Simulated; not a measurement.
Two isomers of CH7GeNO: A = `OC[NH][GeH3]`, B = `[CH3][GeH]([NH2])[OH]`.

Calculated with an electronic-structure code (gas phase, PBE0-D4/def2-TZVP geometries, no zero-point term in ΔE). CCSD(T)/CBS is the MP2 limit (def2-TZVPP, def2-QZVPP) plus CCSD(T) − MP2 in def2-TZVPP, frozen cores. Functionals use def2-TZVPP. B3LYP here is the variant with VWN-RPA as its local correlation; programs differ in this. For Ge outer-core shells are correlated without core-valence functions, which leaves a few kJ/mol of doubt a bond. Scalar relativity is left out up to krypton. Each species was taken in one conformer, which may not be the lowest.

A:

```xyz
11

O    -0.552   -1.664    0.190
C    -0.127   -0.816   -0.874
N     0.770    0.175   -0.404
Ge    0.148    1.371    0.862
H    -1.219   -2.272   -0.144
H     0.367   -1.413   -1.653
H    -1.000   -0.320   -1.321
H     1.673   -0.218   -0.178
H    -1.212    1.855    0.335
H     1.166    2.522    0.912
H    -0.015    0.781    2.276
```

B:

```xyz
11

C    -0.204   -0.367   -1.491
Ge    0.421    0.435    0.164
N     0.048   -0.745    1.520
O    -0.477    1.925    0.550
H    -0.166    0.369   -2.295
H     0.418   -1.220   -1.770
H    -1.235   -0.705   -1.374
H     1.882    0.920    0.097
H     0.089   -1.722    1.268
H     0.549   -0.603    2.385
H    -1.324    1.712    0.948
```

Question: Which isomer does CCSD(T)/CBS put lower? Give the gap. (Estimate.)

Answer: The calculation gave: B, by 43.4 kcal/mol.

Question: Give E(B) − E(A) in kcal/mol with B3LYP-D4, B3LYP, CCSD/def2-TZVPP, r2SCAN-D4, PBE-D4, MP2/def2-TZVPP, ωB97M-V. (An estimate is asked.)

Answer: The calculation gave: B3LYP-D4 -40.5, B3LYP -40.6, CCSD/def2-TZVPP -42.7, r2SCAN-D4 -41.9, PBE-D4 -39.4, MP2/def2-TZVPP -45.4, ωB97M-V -41.5. None reverses the order clearly.

Largest T1 diagnostic: 0.011.

From PBE to PBE0 (25 % exact exchange), in def2-TZVPP and without D4, E(B) − E(A) moves by −0.8 kcal/mol. In def2-TZVPP, CCSD(T) changes the Hartree–Fock value by −1.7 kcal/mol (the triples alone add −0.0 kcal/mol) and MP2 changes it by −4.4 kcal/mol.

Wall times of runs on species here (11 atoms): PBE-D4/def2-TZVPP single point (2 runs), 1.4 to 2.5 s each; r2SCAN-D4/def2-TZVPP single point (2 runs), 2.4 to 5 s each; B97M-V/def2-TZVPP single point, 4 s; wB97M-V/def2-TZVPP single point (2 runs), 6 to 12 s each; PBE0-D4/def2-TZVP relaxation (2 runs), 20 to 39 s each; CCSD(T)/def2-TZVPP single point (2 runs), 74 s to 3.1 min each. They ran on 4 threads of Arm Neoverse V1 or Intel Xeon Platinum 8581C. The hosts were shared, and the program was a development build.
